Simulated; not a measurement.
Nudged elastic band run: CH₅BF₂OS

The input (input.yaml):

```yaml
crystal:
  periodic: [false, false, false]
  atoms:
    - { symbol: B, position_ang: [0.217305, -1.029015, 0.577566] }
    - { symbol: S, position_ang: [1.97286, -0.799086, 1.290599] }
    - { symbol: F, position_ang: [0.200809, -1.697519, -0.613326] }
    - { symbol: F, position_ang: [-0.786833, -1.323411, 1.442232] }
    - { symbol: H, position_ang: [0.789314, 0.96936, 0.127533] }
    - { symbol: O, position_ang: [-0.132041, 0.612079, 0.110855] }
    - { symbol: C, position_ang: [-0.809662, 0.868164, -1.138178] }
    - { symbol: H, position_ang: [1.542301, -0.389685, 2.515194] }
    - { symbol: H, position_ang: [-1.824295, 0.443983, -1.037843] }
    - { symbol: H, position_ang: [-0.288046, 0.382849, -1.985872] }
    - { symbol: H, position_ang: [-0.881813, 1.962082, -1.288761] }
basis:
  gaussian: { orbitals: def2-SVP }
hamiltonian:
  xc: pbe
neb:
  order_check: false
  images: 5
  f_tol: 0.5
  max_iterations: 60
  final_atoms:
    - { symbol: B, position_ang: [-0.69870116, -0.86683762, 0.51556402] }
    - { symbol: S, position_ang: [2.44631001, -0.1795459, 0.88113466] }
    - { symbol: F, position_ang: [-0.57875396, -1.88849979, -0.3406983] }
    - { symbol: F, position_ang: [-0.70215836, -1.13970832, 1.82627687] }
    - { symbol: H, position_ang: [1.88190482, 1.02371106, 1.17511951] }
    - { symbol: O, position_ang: [-0.90924633, 0.40772534, 0.11726507] }
    - { symbol: C, position_ang: [-0.83395181, 0.76858544, -1.2561433] }
    - { symbol: H, position_ang: [1.82893705, -0.75936103, 1.94665797] }
    - { symbol: H, position_ang: [-1.21690805, -0.03500068, -1.91969117] }
    - { symbol: H, position_ang: [0.22006636, 0.98341022, -1.53722743] }
    - { symbol: H, position_ang: [-1.43759957, 1.68532228, -1.40825892] }
  initial_path:
    images:
      - { positions_ang: [[0.217305, -1.029015, 0.577566], [1.97286, -0.799086, 1.290599], [0.200809, -1.697519, -0.613326], [-0.786833, -1.323411, 1.442232], [0.789314, 0.96936, 0.127533], [-0.132041, 0.612079, 0.110855], [-0.809662, 0.868164, -1.138178], [1.542301, -0.389685, 2.515194], [-1.824295, 0.443983, -1.037843], [-0.288046, 0.382849, -1.985872], [-0.881813, 1.962082, -1.288761]] }
      - { positions_ang: [[0.12595159, -1.05260374, 0.56676789], [1.98108496, -0.67434367, 1.1858923], [0.07792159, -1.74175227, -0.59030134], [-0.75397006, -1.37509946, 1.507361], [0.78517244, 0.91491755, 0.25802749], [-0.23318028, 0.59888521, 0.14169565], [-0.78321797, 0.86907772, -1.14106269], [1.61167248, -0.34935838, 2.43441964], [-1.7800788, 0.43540794, -1.15888358], [-0.1787862, 0.41448377, -1.92989258], [-0.85267075, 1.96018633, -1.27402477]] }
      - { positions_ang: [[0.03459819, -1.07619248, 0.55596977], [1.98930992, -0.54960133, 1.08118561], [-0.04496582, -1.78598554, -0.56727667], [-0.72110712, -1.42678792, 1.57248999], [0.78103088, 0.8604751, 0.38852198], [-0.33431956, 0.58569143, 0.17253629], [-0.75677394, 0.86999145, -1.14394738], [1.68104395, -0.30903176, 2.35364528], [-1.73586261, 0.42683288, -1.27992417], [-0.06952639, 0.44611854, -1.87391316], [-0.8235285, 1.95829065, -1.25928854]] }
      - { positions_ang: [[-0.05675522, -1.09978122, 0.54517166], [1.99753488, -0.424859, 0.97647891], [-0.16785323, -1.83021881, -0.54425201], [-0.68824418, -1.47847639, 1.63761899], [0.77688932, 0.80603265, 0.51901647], [-0.43545884, 0.57249764, 0.20337694], [-0.73032991, 0.87090517, -1.14683207], [1.75041543, -0.26870514, 2.27287092], [-1.69164641, 0.41825781, -1.40096475], [0.03973341, 0.47775331, -1.81793374], [-0.79438625, 1.95639498, -1.24455232]] }
      - { positions_ang: [[-0.2707372, -1.02213336, 0.53530245], [2.14712659, -0.34308797, 0.9446975], [-0.30482014, -1.84964581, -0.47640077], [-0.69288224, -1.3655537, 1.70050495], [1.14522782, 0.87859212, 0.73771748], [-0.59338801, 0.51757354, 0.17467298], [-0.76487055, 0.83679859, -1.18326915], [1.7765893, -0.43225711, 2.16413327], [-1.53340029, 0.26717165, -1.57387356], [0.09984439, 0.64630561, -1.72436497], [-1.00879069, 1.86603741, -1.29912118]] }
      - { positions_ang: [[-0.48471918, -0.94448549, 0.52543323], [2.2967183, -0.26131694, 0.91291608], [-0.44178705, -1.8690728, -0.40854954], [-0.6975203, -1.25263101, 1.76339091], [1.51356632, 0.95115159, 0.9564185], [-0.75131717, 0.46264944, 0.14596902], [-0.79941118, 0.80269202, -1.21970622], [1.80276318, -0.59580907, 2.05539562], [-1.37515417, 0.11608549, -1.74678236], [0.15995538, 0.81485792, -1.6307962], [-1.22319513, 1.77567985, -1.35369005]] }
      - { positions_ang: [[-0.69870116, -0.86683762, 0.51556402], [2.44631001, -0.1795459, 0.88113466], [-0.57875396, -1.88849979, -0.3406983], [-0.70215836, -1.13970832, 1.82627687], [1.88190482, 1.02371106, 1.17511951], [-0.90924633, 0.40772534, 0.11726507], [-0.83395181, 0.76858544, -1.2561433], [1.82893705, -0.75936103, 1.94665797], [-1.21690805, -0.03500068, -1.91969117], [0.22006636, 0.98341022, -1.53722743], [-1.43759957, 1.68532228, -1.40825892]] }
```

Run as:

```bash
$ dft run input.yaml --threads 2 --pin off --max-ram 3072MiB --backend cpu --events-out ev --progress --plain --runs-dir out
```

Output, in part (warnings, iteration lines, the closing report on the highest movable image, with atoms numbered from 0):

```
NEB end point (image 0): max|allowed force component| = 2.579e-2 eV/Å (the criterion of neb.relax_end_points is 1.000e-1)
NEB end point (image 6): max|allowed force component| = 2.074e-2 eV/Å (the criterion of neb.relax_end_points is 1.000e-1)
NEB iter   1: max|band force component| = 4.591e0 eV/Å  barrier→ = 1.2571 eV  barrier← = 1.6635 eV  Δτ_max = 0.2000 Å  (198 SCF iters)
NEB iter   2: max|band force component| = 2.981e0 eV/Å  barrier→ = 0.5409 eV  barrier← = 0.9473 eV  Δτ_max = 0.1999 Å  (160 SCF iters)
NEB iter   3: max|band force component| = 8.013e0 eV/Å  barrier→ = 0.7661 eV  barrier← = 1.1725 eV  Δτ_max = 0.1019 Å  (162 SCF iters)
NEB iter   4: max|band force component| = 1.110e0 eV/Å  barrier→ = 0.4245 eV  barrier← = 0.8309 eV  Δτ_max = 0.1020 Å  (158 SCF iters)
NEB iter   5: max|band force component| = 5.716e-1 eV/Å  barrier→ = 0.4085 eV  barrier← = 0.8150 eV  Δτ_max = 0.0550 Å  (144 SCF iters)
NEB iter   6: max|band force component| = 2.663e-1 eV/Å  barrier→ = 0.4032 eV  barrier← = 0.8096 eV  CI = image 3  Δτ_max = 0.0000 Å  (290 SCF iters)
Total energy: -20089.48144173 eV, -738.2748258441 hartree
Atom 0 at    -0.181155    -0.934807     0.565524 Å, force    -0.057526    -0.013911     0.011273 eV/Å
Atom 1 at     1.934073    -0.472710     0.810769 Å, force    -0.020046     0.038483     0.018495 eV/Å
Atom 2 at    -0.365325    -1.793292    -0.463789 Å, force     0.034693     0.002797     0.010203 eV/Å
Atom 3 at    -0.665290    -1.279276     1.779128 Å, force     0.004076    -0.022260    -0.014784 eV/Å
Atom 4 at     0.807943     0.615075     0.546951 Å, force     0.181270    -0.041036     0.046231 eV/Å
Atom 5 at    -0.471693     0.507423     0.234998 Å, force    -0.084519     0.035662    -0.092738 eV/Å
Atom 6 at    -0.681984     0.856913    -1.142032 Å, force    -0.009330    -0.008571     0.047177 eV/Å
Atom 7 at     1.832761    -0.357787     2.164254 Å, force    -0.010092     0.008082    -0.010240 eV/Å
Atom 8 at    -1.372419     0.134096    -1.615348 Å, force    -0.024700     0.019959    -0.001306 eV/Å
Atom 9 at     0.277976     0.849263    -1.705692 Å, force    -0.015920    -0.005955    -0.009100 eV/Å
Atom 10 at    -1.114988     1.874903    -1.174764 Å, force     0.002095    -0.013250    -0.005211 eV/Å
Dipole moment:     0.087661     0.491140    -0.203992 e Å
```

The run converged. The threshold of 0.5 eV/Å is loose, so the images may lie well off the minimum-energy path. The order of the stationary point at the top wasn't checked. The orbitals stay closed-shell, which can raise the energy where a bond breaks towards radicals; this wasn't checked here.

Final band (atoms are numbered from 1 in the order of the input):

| image | path coordinate (Å) | energy (eV) | B1–S2 (Å) | H5–O6 (Å) | S2–H5 (Å) |
| --- | --- | --- | --- | --- | --- |
| 0 | 0.00 | 0.00 | 1.91 | 0.99 | 2.43 |
| 1 | 0.68 | 0.01 | 1.92 | 0.99 | 2.35 |
| 2 | 1.36 | 0.04 | 1.93 | 1.00 | 2.26 |
| 3 | 2.04 | 0.40 | 2.18 | 1.32 | 1.59 |
| 4 | 2.72 | -0.23 | 2.74 | 1.99 | 1.37 |
| 5 | 3.41 | -0.39 | 3.14 | 2.61 | 1.36 |
| 6 | 4.09 | -0.41 | 3.24 | 3.05 | 1.36 |

The run took 36 s on 2 threads of Intel(R) Xeon(R) 6975P-C (Granite Rapids), on a shared host, peak memory 0.17 GiB.
